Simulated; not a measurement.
Values are calculated unless marked as measured or tabulated.
Task: These are the eigenvalues of the occupied orbitals of an atom or ion with whole-number occupations (eV). Code: a radial shooting solver on a logarithmic mesh with Libxc functionals. Model: Dirac Kohn-Sham, PBE, spin-unpolarised, spherical densities, point nucleus.

| orbital | eigenvalue |
|---|---|
| 1s1/2 | -98468.58 |
| 2s1/2 | -17922.98 |
| 2p1/2 | -17239.79 |
| 2p3/2 | -14488.05 |
| 3s1/2 | -4404.412 |
| 3p1/2 | -4095.604 |
| 3p3/2 | -3473.196 |
| 3d3/2 | -2974.045 |
| 3d5/2 | -2843.804 |
| 4s1/2 | -1059.642 |
| 4p1/2 | -923.7199 |
| 4p3/2 | -767.2747 |
| 4d3/2 | -547.9508 |
| 4d5/2 | -518.8186 |
| 4f5/2 | -232.5613 |
| 4f7/2 | -225.5207 |
| 5s1/2 | -213.6551 |
| 5p1/2 | -164.4742 |
| 5p3/2 | -131.7727 |
| 5d3/2 | -61.3988 |
| 5d5/2 | -56.9586 |
| 6s1/2 | -33.4273 |
| 6p1/2 | -21.3541 |
| 6p3/2 | -17.1305 |
| 6d3/2 | -5.3017 |
| 6d5/2 | -5.0733 |

Which element is it, and in what charge state? The configuration may be excited. Open shells, if any, are shared by 2j + 1.

Result: Z = 86, radon, charge +1: Rn+ in [Hg] 6p4 6d1. The list shows which subshells hold electrons but not how many an open one holds; the 1s level, -3618.7 hartree, gives Z - s = 85.1 by -(Z - s)^2/2, which with screening and relativity narrows Z to a few neighbours, and the depths of the outer levels then fix element, charge and occupations together.

The run behind this took 0.14 s (wall time) on one thread (processor not recorded).
